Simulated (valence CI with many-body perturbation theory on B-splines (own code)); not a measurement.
Results of a calculation; reference values are marked as such.
**Cf⁷⁺: input, log and results**

The program does CI of the valence electrons with many-body perturbation theory for a frozen closed Dirac-Fock core.

Command, and the settings that its task file holds:

```sh
python run_cv.py task.json out
```

```
atom Cf  Z=98  mass_number=251  rms_radius_fm=5.8435
core [Rn]
valence 5f5
avg = 1
basis = M
breit = 1
cap = 40000
capref = 1200
cscale = 1
de = 0.0
dress = 1
eps = 2e-08
extrap = 1
h = 0.27
hh = 1
l2 = 3
lcore = 6
maxit = 60
n2 = 5
natural = 1
nlev = 45
nno = [4, 4, 4, 5, 3, 2]
nroot = 26
nsp = [3, 3, 3, 2, 1, 0]
pt2 = 1
qed = 1
rpa = 1
s1 = 1
s2 = 1
s3 = 1
screen = 1
tol = 2e-05
whole = 1
```

Q: What became of the run, and why?

A: It gave no result: the closed core is not stable at this nuclear charge, since an empty shell has fallen to the level of a core shell. The program said: "the closed core is unstable against excitation".

Cost: the run behind this lasted 6.4 s of wall time on one thread of Intel Xeon at 2.3 GHz. The host was shared, so the time is rough.
